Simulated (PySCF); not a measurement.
Electron correlation in Re²⁺ (rhenium, charge +2)

[Xe] 4f14 5d4 6s1, high-spin 6D determinant (an excited configuration). Calculation: PySCF 2.14, in x2c-TZVPPall; scalar relativity by spin-free X2C-1e. Frozen: [Xe] 4f14; 5 electrons correlated.

| level | correlation energy (mhartree) |
| --- | --- |
| CCSD | -50.63 |
| (T) | -0.67 |
| CCSD(T) | -51.30 |

Diagnostics: T1 = 0.0025, D1 = 0.0064, largest double amplitude 0.023.

Q: Is a single reference adequate?

A: Yes, within this model without spin-orbit coupling: T1 lies below 0.03 and no double amplitude reaches 0.07.
